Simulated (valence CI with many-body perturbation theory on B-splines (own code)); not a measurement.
# Sensitivity of CI+MBPT for Mc¹⁰⁹⁺

Calculated by valence CI with perturbative core correlation (CI+MBPT): four valence electrons over a frozen Dirac-Fock core [He], radial functions for each j: 6 s, 6 p, 5 d, 3 f, 1 g, with the one-electron correlation potential Σ1, the two-electron term Σ2, the three-electron term Σ3, Breit, model QED; selected CI, second order for the rest, scaled by the run's own slope (own B-spline code, finite nucleus).

No measured spectrum was set against this ion. As an estimate, large intervals hold to a few tenths of a per cent, small ones and those within an open d or f shell to about a per cent. The start configuration was taken from a lighter ion of the sequence.

The reference run has the lowest level (2s^2 2p1/2^2) J=0 and an ionisation energy of 56737.2 eV. Its largest variational space holds 7290 state functions.

Levels are named by their leading jj configuration (3d3/2^4 stands for four electrons in 3d with j = 3/2), which in mixed levels can hold well under half, so a name can repeat and another be missing. Letters in brackets count levels of one name in rising energy.

Changed runs:
A. box radius (bohr) 0.53062 → 1.16
B. orbitals per symmetry with explicit Σ2 and valence Breit (the others get mean screening factors) 5 → 7
C. three-electron term on → off
D. start configuration 2s2 2p2 → 2s4 (bad on purpose)

Excitation energies of the reference run in × 10³ cm⁻¹, and shifts in cm⁻¹:

```tsv
Level	Reference	A	B	C
(2s^2 2p1/2 2p3/2) J=1	105466	-27	+1329	+3401
(2s^2 2p1/2 2p3/2) J=2	105521	-27	+1522	+3686
(2s 2p1/2^2 2p3/2) J=2	109565	-60	+1010	+4380
(2s 2p1/2^2 2p3/2) J=1	110977	-61	+651	+5876
(2s^2 2p3/2^2) J=2	212258	-55	+1800	+5733
(2s^2 2p3/2^2) J=0	213279	-55	+1354	+6152
(2s 2p1/2 2p3/2^2) J=2 [a]	214989	-81	+1893	+5662
(2s 2p1/2 2p3/2^2) J=3	215244	-84	+2350	+6030
(2s 2p1/2 2p3/2^2) J=0	216647	-81	+1112	+6362
(2s 2p1/2 2p3/2^2) J=2 [b]	216896	-84	+1845	+7166
(2s 2p1/2 2p3/2^2) J=1 [a]	216938	-85	+1700	+6960
(2s 2p1/2 2p3/2^2) J=1 [b]	216954	-85	+1530	+6834
Ionisation energy (eV)	56737.2	-0.0037	+0.24	+0.7
```

Run D: It gave no result: a shell was given more electrons than it holds. The program said: "a valence shell holds more than 4l+2 electrons".

Time and hardware: 4 of the runs behind this needed 4.2 to 4.6 s of wall time each, on one thread of Intel Xeon 6975P-C (Granite Rapids). The hosts were shared, so the times are rough.
